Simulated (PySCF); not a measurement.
Species: C3H11NSi2.
InChI=1S/C3H11NSi2/c4-1-6-2-5-3-6/h6H,1-5H2

Torsions of this conformer, `[NH2:1][CH2:2][SiH:3]1[CH2:4][SiH2:5][CH2:6]1`: N1–C2–Si3–C4 -54°, H–N1–C2–Si3 170°, H–N1–C2–Si3 -72°.

The closed-shell ground state was solved at several levels (PySCF, density fitting, gas phase, non-relativistic). One conformer (not necessarily the lowest) at the PBE0-D3(BJ)/def2-SVP geometry, without solvent, vibrations or thermal averaging.

```
            level  basis functions  HOMO (eV)  LUMO (eV)  gap (eV)  dipole (D)
    PBE0/pcSseg-1              171      -6.80       0.54      7.34        1.83
mPW1PW91/pcSseg-1              171      -6.84       0.57      7.41        1.82
```

What might B3LYP/def2-SVPD (216 basis functions) give for the same quantities?

HOMO -6.68 eV, LUMO 0.04 eV, gap 6.72 eV, dipole 1.71 D.

Over all these levels, which gives the widest orbital gap and which the narrowest?

mPW1PW91/pcSseg-1 (global hybrid, 25 % exact exchange) has the widest, 7.41 eV, and B3LYP/def2-SVPD (global hybrid, 20 % exact exchange) the narrowest, 6.72 eV. Functional and basis both differ between the two, so the spread mixes both effects.

How far do the dipole and the HOMO energy spread over the levels?

The dipole runs from 1.71 to 1.83 D (mean 1.79 D) and the HOMO from -6.84 to -6.68 eV.

Wall-clock times with 17 atoms in the input: mPW1PW91/pcSseg-1 NMR shielding, 32 s; PBE0/pcSseg-1 NMR shielding, 34 s; TDDFT B3LYP/def2-SVPD, 4.2 min. They ran on one thread of Arm Neoverse N1. This isn't a like-for-like benchmark. The hosts were shared, so the times are rough.
